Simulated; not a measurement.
Question: Isoelectronic series with 75 electrons, each ion in its NIST ground configuration. All-electron calculation, Dirac Kohn-Sham, PBE, spin-unpolarised, spherical densities, finite nucleus; open shells fill j = l - 1/2 first; Fermi nuclear charge, rms radius of each element as measured or else 0.836 A^(1/3) + 0.57 fm. Program: a radial shooting solver on a logarithmic mesh with Libxc functionals. Total energies (hartree) and mean radii <r> (bohr):

| ion | configuration | E (hartree) | 5d5/2 | 5d3/2 | 4f7/2 |
|---|---|---|---|---|---|
| Re | [Xe] 4f14 5d5 6s2 | -16715.0202 | 1.990 | 1.896 | 0.5851 |
| Pt3+ | [Xe] 4f14 5d7 | -18440.6957 | 1.510 | 1.465 | 0.5194 |
| Tl6+ | [Xe] 4f14 5d7 | -20274.1440 | 1.242 | 1.211 | 0.4696 |
| Fr12+ | [Xe] 4f14 5d7 | -24276.7752 | 0.9613 | 0.9389 | 0.3977 |
| Th15+ | [Xe] 4f14 5d7 | -26454.4487 | 0.8716 | 0.8511 | 0.3705 |
| Np18+ | [Xe] 4f14 5d7 | -28757.0433 | 0.7995 | 0.7803 | 0.3471 |
| Cm21+ | [Xe] 4f14 5d7 | -31189.6221 | 0.7399 | 0.7216 | 0.3268 |

Estimate the row of Po9+ ([Xe] 4f14 5d7).

Answer: E (hartree) -22218.2467; 5d5/2 1.078; 5d3/2 1.053; 4f7/2 0.4301.

Time and hardware: 8 timed runs behind this took 0.17 to 0.21 s of wall time each (median 0.2 s), on one thread (processor not recorded).
